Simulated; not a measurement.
Reactions of `CO[SiH2][S][GeH3]`.

Calculated with an electronic-structure code (gas phase, PBE0-D4/def2-TZVP geometries, no zero-point term in ΔE). CBS: MP2 limit from def2 TZ/QZ plus the TZ coupled-cluster correction, frozen cores. This one scheme is used for every species, atoms too. Functionals use def2-TZVPP. Open shells (•) are unrestricted, without spin–orbit coupling. Spin–orbit coupling would lower the free atoms: a little for C, O, S, Si; clearly for Ge. Bonds to Ge are less sure, by a few kJ/mol each and by 10 to 20 or more in all where they break to atoms, as the def2 sets lack core-valence functions. Scalar relativity is left out up to krypton. Each species was taken in one conformer, which may not be the lowest.

```json
{"reaction": "`CO[SiH2][S][GeH3]` → `CO[SiH2]S` + `[GeH2]`", "PBE-D4 (kJ/mol)": "221", "ωB97M-V (kJ/mol)": "214", "r2SCAN-D4 (kJ/mol)": "237"}
{"reaction": "`CO[SiH2][S][GeH3]` → `[S][GeH3]`• + `CO[SiH2]`•", "PBE-D4 (kJ/mol)": "383", "ωB97M-V (kJ/mol)": "404", "r2SCAN-D4 (kJ/mol)": "379"}
{"reaction": "`CO[SiH2][S][GeH3]` + `O[SiH](F)F` → `F[SiH](F)[O][GeH3]` + `CO[SiH2]S`", "PBE-D4 (kJ/mol)": "23", "ωB97M-V (kJ/mol)": "14", "r2SCAN-D4 (kJ/mol)": "16"}
{"reaction": "`CO[SiH2][S][GeH3]` + H₂S → `[SH][GeH3]` + `CO[SiH2]S`", "PBE-D4 (kJ/mol)": "10", "ωB97M-V (kJ/mol)": "11", "r2SCAN-D4 (kJ/mol)": "9"}
{"reaction": "`CO[SiH2][S][GeH3]` + `[OH][GeH3]` → `CO[SiH2][O][GeH3]` + `[SH][GeH3]`", "PBE-D4 (kJ/mol)": "-37", "ωB97M-V (kJ/mol)": "-52", "r2SCAN-D4 (kJ/mol)": "-49"}
{"reaction": "`CO[SiH2][S][GeH3]` + `BNC` → `B[N](C)[GeH3]` + `CO[SiH2]S`", "PBE-D4 (kJ/mol)": "63", "ωB97M-V (kJ/mol)": "58", "r2SCAN-D4 (kJ/mol)": "61"}
{"reaction": "`CO[SiH2][S][GeH3]` → `[SH][GeH3]` + `CO[SiH]`", "PBE-D4 (kJ/mol)": "244", "ωB97M-V (kJ/mol)": "244", "r2SCAN-D4 (kJ/mol)": "267"}
{"reaction": "`CO[SiH2][S][GeH3]` → C• + Ge• + 8 H• + O• + S• + Si•", "PBE-D4 (kJ/mol)": "4294", "ωB97M-V (kJ/mol)": "4288", "r2SCAN-D4 (kJ/mol)": "4292"}
{"reaction": "`CO[SiH2][S][GeH3]` + `C=CCCC` → `C=C(C)CCC` + `O[SiH2][S][GeH3]`", "PBE-D4 (kJ/mol)": "-67", "ωB97M-V (kJ/mol)": "-66", "r2SCAN-D4 (kJ/mol)": "-68"}
{"reaction": "`CO[SiH2][S][GeH3]` + NH₃ → `N[SiH2][S][GeH3]` + CH₃OH", "PBE-D4 (kJ/mol)": "40", "ωB97M-V (kJ/mol)": "45", "r2SCAN-D4 (kJ/mol)": "45"}
```

(1) Give the CCSD(T)/CBS values in the same order. (Best estimate.)

Largest T1 diagnostic: 0.015, for `CO[SiH]`.

## Answers

(1) The program gave: 224, 405, 14, 12, -52, 54, 253, 4298, -69, 44 kJ/mol.

Wall-clock times of runs on species here (3 to 18 atoms): PBE-D4/def2-TZVPP single point (20 runs), 0.2 to 17 s each on 2 to 4 threads, plus one NVIDIA H100 GPU for 3 of the runs; r2SCAN-D4/def2-TZVPP single point (20 runs), 0.45 to 18 s each on 2 to 4 threads, plus one NVIDIA H100 GPU for 3 of the runs; CCSD(T)/def2-TZVPP single point (20 runs), 0.3 s to 6.3 min each on 2 to 4 threads, plus one NVIDIA H100 GPU for 6 of the runs; PBE0-D4/def2-TZVP vibrational analysis (15 runs), 2.9 s to 6.4 min each on 2 to 4 threads, plus one NVIDIA H100 GPU for 2 of the runs. They ran on various AMD EPYC, Arm Neoverse and Intel Xeon processors (where recorded). Some hosts and some GPUs were shared, and the program was a development build.
